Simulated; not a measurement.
All-electron atom: Ts I in [Rn] 5f14 6d10 7s2 7p5 (a chosen configuration; the ground configuration is not known).

All-electron calculation, Dirac Kohn-Sham, AM05, spin-unpolarised, spherical densities, point nucleus; open shells are shared between the two j in proportion to 2j + 1. Program: a radial shooting solver on a logarithmic mesh with Libxc functionals.

Energy parts (Ry):
total: -107629.5649
kinetic: 169984.3647
electron-nucleus: -313593.6075
Hartree: 37484.2931
exchange-correlation: -1504.6152

Orbitals (lengths in bohr, moments of r in powers of bohr; r(max) is where P^2 peaks; r(90%) holds 90 % of the orbital's charge):
orbital     occ.  eigenvalue (Ry)   <1/r>  r(90%)    r(max)      <r^2>
1s1/2          2        -16094.73   222.3  0.0171  0.004495  0.0001163
2s1/2          2        -3350.559   60.54  0.0594   0.03122   0.001644
2p1/2          2        -3244.733   59.86  0.0498   0.01966   0.001043
2p3/2          4        -2203.656   30.30  0.0692   0.03282   0.002199
3s1/2          2        -906.6736   20.57   0.146   0.09112    0.01108
3p1/2          2        -861.1256   20.29   0.139   0.08273   0.009663
3p3/2          4        -606.9504   12.42   0.174    0.1081    0.01571
3d3/2          4        -546.6997   12.32   0.154   0.08130    0.01143
3d5/2          6        -506.5028   11.32   0.162   0.08724    0.01292
4s1/2          2        -265.4635   8.577   0.302    0.2026    0.04995
4p1/2          2        -244.1481   8.397   0.300    0.1975    0.04847
4p3/2          4        -170.5941   5.740   0.364    0.2434    0.07249
4d3/2          4        -140.9880   5.575   0.359    0.2294    0.06820
4d5/2          6        -129.9083   5.213   0.375    0.2406    0.07475
4f5/2          6        -91.17379   5.008   0.355    0.1952    0.06297
4f7/2          8        -87.86548   4.875   0.362    0.1999    0.06581
5s1/2          2        -72.71396   3.939   0.580    0.4017     0.1901
5p1/2          2        -63.22137   3.797   0.593    0.4052     0.1968
5p3/2          4        -41.38633   2.773   0.718    0.4899     0.2891
5d3/2          4        -28.63669   2.577   0.763    0.5025     0.3194
5d5/2          6        -25.70176   2.427   0.799    0.5250     0.3499
6s1/2          2        -15.21575   1.783    1.15    0.7807     0.7454
6p1/2          2        -11.63061   1.660    1.22    0.8149     0.8360
5f5/2          6        -10.43136   2.091   0.925    0.5520     0.4445
5f7/2          8         -9.75945   2.036   0.946    0.5637     0.4655
6p3/2          4         -6.52205   1.230    1.53     1.003      1.307
6d3/2          4         -2.49407  0.9992    1.91     1.149      1.945
6d5/2          6         -2.03379  0.9296    2.04     1.214      2.219
7s1/2          2         -1.80806  0.7094    2.67     1.669      3.894
7p1/2    1.66667         -0.92633  0.5938    3.22     1.885      5.475
7p3/2    3.33333         -0.34743  0.4011    4.71     2.575      11.36

The highest occupied level is 7p3/2 at -4.727 eV. Summed over all electrons, <r^2> = 98.32 bohr^2, which gives a Langevin (diamagnetic) susceptibility term of -77.9 x 10^-6 cm^3/mol. The density falls to 0.001 e/bohr^3 at r = 4.91 bohr.

Time and hardware: the calculation behind this took 0.36 s of wall time on one thread of Intel Xeon Platinum 8259CL. The host was shared with other jobs.
